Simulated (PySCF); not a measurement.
CH2Cl, charge +1, singlet, at a GFN2-xTB geometry (a state made from the parent by changing its charge), atoms displaced at random by about 0.08 Å a coordinate; R2SCAN/STO-3G, gradient (PySCF).

Input for PySCF:
```python
from pyscf import gto, scf, dft

mol = gto.Mole()
mol.atom = '''
    C    -1.030766    0.042040    0.061717
    Cl    0.536794   -0.172437   -0.141495
    H    -1.471581    0.958326    0.054818
    H    -1.573319   -0.770116    0.033285
'''
mol.basis = 'sto-3g'
mol.charge = 1
mol.spin = 0
mol.verbose = 4
mol.build()

mf = dft.RKS(mol)
mf.xc = 'r2scan'
mf.conv_tol = 1e-11
mf.kernel()
g = mf.nuc_grad_method()
grad = g.kernel()
```

What the program printed (banner, timings and long lists left out):

```
PySCF version 2.14.0

[INPUT] verbose = 4
[INPUT] num. atoms = 4
[INPUT] num. electrons = 24
[INPUT] charge = 1
[INPUT] spin (= nelec alpha-beta = 2S) = 0
[INPUT] symmetry False subgroup None
[INPUT] Mole.unit = angstrom
[INPUT] Symbol           X                Y                Z      unit          X                Y                Z       unit  Magmom
[INPUT]  1 C     -1.030766000000   0.042040000000   0.061717000000 AA   -1.947865438513   0.079444086277   0.116628227230 Bohr   0.0
[INPUT]  2 Cl     0.536794000000  -0.172437000000  -0.141495000000 AA    1.014393645310  -0.325858703742  -0.267386797995 Bohr   0.0
[INPUT]  3 H     -1.471581000000   0.958326000000   0.054818000000 AA   -2.780885060114   1.810973678050   0.103591006696 Bohr   0.0
[INPUT]  4 H     -1.573319000000  -0.770116000000   0.033285000000 AA   -2.973142016575  -1.455308324146   0.062899534056 Bohr   0.0

nuclear repulsion = 48.4928888435031
number of shells = 10
number of NR pGTOs = 48
number of NR cGTOs = 16
basis = sto-3g
ecp = {}

******** <class 'pyscf.dft.rks.RKS'> ********
method = RKS
initial guess = minao
damping factor = 0
level_shift factor = 0
DIIS = <class 'pyscf.scf.diis.CDIIS'>
diis_start_cycle = 1
diis_space = 8
diis_damp = 0
SCF conv_tol = 1e-11
SCF conv_tol_grad = None
SCF max_cycles = 50
direct_scf = True
direct_scf_tol = 1e-13
XC library pyscf.dft.libxc version 7.1.2
    S. Lehtola, C. Steigemann, M. J. T. Oliveira, and M. A. L. Marques,  SoftwareX 7, 1–5 (2018)
XC functionals = r2scan
    J. W. Furness, A. D. Kaplan, J. Ning, J. P. Perdew, and J. Sun,  J. Phys. Chem. Lett. 11, 8208–8215 (2020)
    J. W. Furness, A. D. Kaplan, J. Ning, J. P. Perdew, and J. Sun,  J. Phys. Chem. Lett. 11, 9248–9248 (2020)
    J. W. Furness, A. D. Kaplan, J. Ning, J. P. Perdew, and J. Sun,  J. Phys. Chem. Lett. 11, 8208–8215 (2020)
    J. W. Furness, A. D. Kaplan, J. Ning, J. P. Perdew, and J. Sun,  J. Phys. Chem. Lett. 11, 9248–9248 (2020)
radial grids:
    Treutler-Ahlrichs [JCP 102, 346 (1995); DOI:10.1063/1.469408] (M4) radial grids

becke partition: Becke, JCP 88, 2547 (1988); DOI:10.1063/1.454033
pruning grids: <function nwchem_prune>
grids dens level: 3
symmetrized grids: False
atomic radii adjust function: <function treutler_atomic_radii_adjust>
small_rho_cutoff = 0
Set gradient conv threshold to 3.16228e-06
Initial guess from minao.
tot grids = 52616
init E= -493.891982278471
  HOMO = -0.334097019507757  LUMO = -0.13652868142579  gap/eV = 5.37611
cycle= 1 E= -493.507111908591  delta_E= 0.385  |g|= 0.407  |ddm|= 2.49
  HOMO = -0.552912672644707  LUMO = -0.505736620825571  gap/eV = 1.28373
cycle= 2 E= -493.1089204038  delta_E= 0.398  |g|=  1.1  |ddm|=  2.1
  HOMO = -0.608756692892087  LUMO = -0.467906769638865  gap/eV = 3.83272
cycle= 3 E= -493.567894738306  delta_E= -0.459  |g|= 0.0654  |ddm|= 1.63
  HOMO = -0.594342622881288  LUMO = -0.464742848060711  gap/eV = 3.52659
cycle= 4 E= -493.570083030133  delta_E= -0.00219  |g|= 0.00341  |ddm|= 0.132
  HOMO = -0.595501871487261  LUMO = -0.466960090141042  gap/eV = 3.49780
cycle= 5 E= -493.570087981389  delta_E= -4.95e-06  |g|= 0.000843  |ddm|= 0.00754
  HOMO = -0.595531559310813  LUMO = -0.466897019000479  gap/eV = 3.50032
cycle= 6 E= -493.57008824219  delta_E= -2.61e-07  |g|= 0.00015  |ddm|= 0.00123
  HOMO = -0.595548026923572  LUMO = -0.466913493689224  gap/eV = 3.50032
cycle= 7 E= -493.570088251555  delta_E= -9.37e-09  |g|= 1.83e-05  |ddm|= 0.000245
  HOMO = -0.595549285960951  LUMO = -0.466912983812926  gap/eV = 3.50037
cycle= 8 E= -493.570088251694  delta_E= -1.38e-10  |g|= 3.4e-06  |ddm|= 2.54e-05
  HOMO = -0.595549516277498  LUMO = -0.466912622731022  gap/eV = 3.50039
cycle= 9 E= -493.570088251699  delta_E= -5.12e-12  |g|= 2.33e-07  |ddm|= 5.03e-06
  HOMO = -0.595549566059392  LUMO = -0.466912550781302  gap/eV = 3.50039
Extra cycle  E= -493.570088251698  delta_E= 7.96e-13  |g|= 5.72e-07  |ddm|= 1.24e-06
converged SCF energy = -493.570088251698

******** <class 'pyscf.grad.rks.Gradients'> for <class 'pyscf.dft.rks.RKS'> ********
unit = Eh/Bohr
grid_response = False
--------------- RKS gradients ---------------
         x                y                z
0 C    -0.0444495352    -0.0395257482     0.0020551291
1 Cl    -0.0934860474     0.0054727269     0.0073258914
2 H     0.0407522341    -0.0992311682    -0.0059306577
3 H     0.0955644425     0.1335130049    -0.0034486432
----------------------------------------------
```
